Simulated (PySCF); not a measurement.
## Correlation energy of Pu(74+) (plutonium, charge +74)

[Ar] 3d2, high-spin 3F determinant. All numbers are calculated (PySCF 2.14, the non-relativistic Hamiltonian (point nucleus), in an uncontracted even-tempered set (16 s from 25 bohr⁻², ratio 2.5; 10 p from 33 bohr⁻², ratio 2.5; 7 d from 33 bohr⁻², ratio 2.5; 4 f from 110 bohr⁻², ratio 2.7; 3 g from 170 bohr⁻², ratio 2.7)). Frozen: [Ne]; 10 electrons correlated; the 26 highest virtual orbitals of each spin left out.

MP2 pair energies summed by pair of shells (mhartree):

```csv
pair,energy,share (%)
3p-3p,-389.60,66.2
3p-3d,-106.07,18.0
3s-3p,-50.85,8.6
3s-3d,-20.88,3.5
3s-3s,-15.94,2.7
3d-3d,-5.06,0.9
```

Total MP2 correlation energy: -588.41 mhartree.

At this charge a non-relativistic calculation is a model, useful for the Z dependence of the correlation energy.

Spin-orbit coupling is strong in this species, so the high-spin LS determinant is a model state.
